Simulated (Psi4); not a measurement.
The Psi4 input:
```
memory 2 GB

molecule mol {
0 1
B    -0.000129    0.000175   -0.010652
Cl    0.026664    1.722908    0.028970
Cl    1.478870   -0.884263   -0.031397
Cl   -1.505497   -0.838697    0.005559
}

set {
  basis 6-31g
  reference rhf
}

energy('dlpno-mp2')
print_variables()
```

Question: What does this run give for the nuclear repulsion energy, MP2 correlation energy?

Answer: 
```
Item                           Result
------------------------  -----------
nuclear repulsion energy  232.0026 Eh
MP2 correlation energy     -0.1895 Eh
```
